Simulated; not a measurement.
**Reading a saddle point**

A first-order saddle point of C₂H₈OZn, closed shell, PBE0-D4/def2-TZVP, with one imaginary mode of 1325i cm⁻¹:

```xyz
12
angstrom
Zn -0.2743 -0.2570 -0.2457
C 0.6986 1.2258 1.0605
C -0.3158 -2.1817 -0.5170
H -0.1534 1.5773 -0.0238
O -1.0082 1.4866 -0.9071
H 1.7128 0.8374 0.9225
H 0.8097 2.3064 1.2048
H 0.3033 0.8413 2.0058
H 0.3820 -2.4701 -1.3069
H -1.3158 -2.5033 -0.8154
H -0.0367 -2.7154 0.3934
H -0.8023 1.8526 -1.7712
```

Program: an electronic-structure code. Basis: def2-TZVPP and def2-QZVPP. Cores are frozen in the correlated methods. The 3s and 3p shells of Cu and Zn are frozen; filled d shells are correlated. Extrapolation: Hartree–Fock as exp(−7.88 √X), correlation as X^−2.97.

**Question.** Which contacts change along the imaginary mode, and what lies on either side? (Judge from chemistry; the calculation decides.)

**Answer.** Computed: The step is C₂H₆Zn ([CH3][Zn][CH3]) + H₂O → CH₄OZn ([CH3][Zn][OH]) + CH₄, with the molecules in contact on both sides. Shortening one way: Zn1–O5, C2–H4; lengthening the same way: Zn1–C2, H4–O5.
| pair | one side (Å) | saddle (Å) | other side (Å) |
| --- | --- | --- | --- |
| Zn1–O5 | 2.41 | 2.00 | 1.78 |
| C2–H4 | 3.25 | 1.42 | 1.09 |
| Zn1–C2 | 1.96 | 2.20 | 3.27 |
| H4–O5 | 0.96 | 1.23 | 2.56 |

**Question.** Which side is lower, and how far does the saddle lie above each? (To be estimated.)

**Answer.** The calculation gives: The side with Zn1–O5, C2–H4 short is lower by 0.570 eV; the saddle lies 1.650 eV above it and 1.081 eV above the other (CCSD(T) at an estimated basis limit (MP2 extrapolated from triple and quadruple zeta, plus CCSD(T) − MP2 in triple zeta); electronic energies).

No T1 diagnostic of these runs exceeds 0.015.

The step is the kind of ligand exchange by which a precursor binds to a hydroxyl group, or is hydrolysed, in atomic layer deposition of oxides.

Labels in which every atom is bracketed show which atoms are joined, not bond orders.

For scale, one of the runs: CCSD(T)/def2-TZVPP, 269 basis functions, launched by `dft run in.yaml --threads 8 --pin off --events-out ev --progress --plain --max-ram 19148MiB`. Hardware: 8 CPU threads of an Arm Neoverse V1, shared host. Wall time 2.3 min; peak host memory 7.1 GiB.
